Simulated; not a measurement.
One composition, many first guesses: Ga2H5O2 (charge -1). Multiplicity 1 throughout.

A. [OH][GaH2-][O][GaH2]
B. [OH][GaH-]([OH])[GaH2]
C. [OH][GaH][O][GaH3-]
D. [OH][Ga]([OH])[GaH3-]
E. [OH][GaH][GaH2-][OH]

Question: Say which proposals end with the intended bond graph after optimisation with B3LYP (VWN5)-D3(BJ)/def2-TZVPD, restricted.

Answer: B, C, D, E. The others end as: A → formed Ga–Ga, Ga–H (bonds: 1 Ga–Ga, 5 Ga–H, 3 Ga–O, 1 H–O).

```csv
,first stationary point,ΔE (kcal/mol)
A,minimum,5.4
B,minimum,15.6
C,minimum,5.4
D,very flat minimum,0.0
E,very flat minimum,10.2
```

ΔE is the electronic energy of the final structure above the lowest one found. Bonds are judged by distance (1.2 times the sum of covalent radii, 1.32 for bridging hydrogen, 1.5 where pieces are held stiffly; atoms across a flat four-ring of two O, N, S or halogen bridges, and doubly bridged s-block atoms, are not joined). A few starts can't show that the lowest structure is among them. Each isomer stands in the conformation that its start led to.
